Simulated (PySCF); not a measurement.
How do the members of this family differ from one of them?

PySCF, CAM-B3LYP/def2-SVPD, density fitting, gas phase; each molecule at its own PBE0-D3(BJ)/def2-SVP geometry, one conformer. Singlet excitations by full TDDFT with frozen cores, triplets by Tamm–Dancoff TDDFT and ionisation energies by ΔSCF, from the lowest of the holes tried. 

Torsions of the conformers computed, which needn't be the lowest (atom-mapped SMILES):
- `[BH2:1][CH2:2][BH:3][CH2:4][CH3:5]`: B1–C2–B3–C4 -118°, C2–B3–C4–C5 168°
- `[BH2:1][CH2:2][BH:3][B:4]([Cl:5])[Cl:6]`: B1–C2–B3–B4 -103°, C2–B3–B4–Cl5 82°
- `[BH2:1][CH2:2][BH:3][S:4][SiH3:5]`: B1–C2–B3–S4 101°, C2–B3–S4–Si5 2°
- `[BH2:1][CH2:2][BH:3][c:4]1[cH:5][cH:6][cH:7][o:8]1`: B1–C2–B3–C4 -89°, C2–B3–C4–C5 179°
- `[BH2:1][CH2:2][BH:3][O:4][GeH3:5]`: B1–C2–B3–O4 88°, C2–B3–O4–Ge5 -2°
- `[BH2:1][CH2:2][BH:3][n:4]1[cH:5][cH:6][cH:7][cH:8]1`: B1–C2–B3–N4 -84°, C2–B3–N4–C5 1°

Reference: `BCBCC`, with HOMO energy -9.93 eV, LUMO energy -0.60 eV, lowest singlet excitation 5.60 eV, lowest triplet excitation 5.02 eV, mean polarisability 66.9 au, dipole moment 1.05 D and vertical ionisation energy 10.75 eV.

Changes against it:

```
    molecule  Δ HOMO energy (eV)  Δ LUMO energy (eV)  Δ lowest singlet excitation (eV)  Δ lowest triplet excitation (eV)  Δ mean polarisability (au)  Δ dipole moment (D)  Δ vertical ionisation energy (eV)
  BCBc1ccco1               +1.55               -0.52                             -0.94                             -1.86                       +25.7                +1.05                              -1.67
BCB[O][GeH3]               +0.54               +0.14                             -0.26                             -0.28                        +7.2                +1.04                              -0.56
  BCBn1cccc1               +2.11               -0.22                             -1.26                             -1.62                       +26.3                -0.34                              -2.24
```

Rows whose labels were lost:

```csv
row,Δ HOMO energy (eV),Δ LUMO energy (eV),Δ lowest singlet excitation (eV),Δ lowest triplet excitation (eV),Δ mean polarisability (au),Δ dipole moment (D),Δ vertical ionisation energy (eV)
P,+0.62,-0.35,-0.28,-0.50,+22.7,+0.44,-0.68
Q,+0.26,-0.60,-0.78,-0.85,+14.8,+0.40,-0.28
```

Q: Which row belongs to which of `BCBB(Cl)Cl` and `BCBS[SiH3]`?

A: P = `BCBS[SiH3]` and Q = `BCBB(Cl)Cl`. P and Q are told apart most clearly by the mean polarisability (+22.7 against +14.8 au).

Q: Which row has the smallest HOMO–LUMO gap and which the largest, and does the HOMO or the LUMO shift more there?

A: Smallest, counted from the reference: `BCBn1cccc1`, -2.33 eV (HOMO +2.11, LUMO -0.22), the larger shift being that of the HOMO. Largest: `BCB[O][GeH3]`, -0.40 eV (HOMO +0.54, LUMO +0.14), the larger shift being that of the HOMO. The gap of the reference itself lies above all of them.

Cost: 6 timed runs behind this (TDDFT CAM-B3LYP/def2-SVPD; inputs of 11 to 17 atoms) took 99 s to 2.9 min of wall time each (median 2.4 min), on one thread of Arm Neoverse V1 or Arm Neoverse V2. The hosts were shared, so the times are rough.
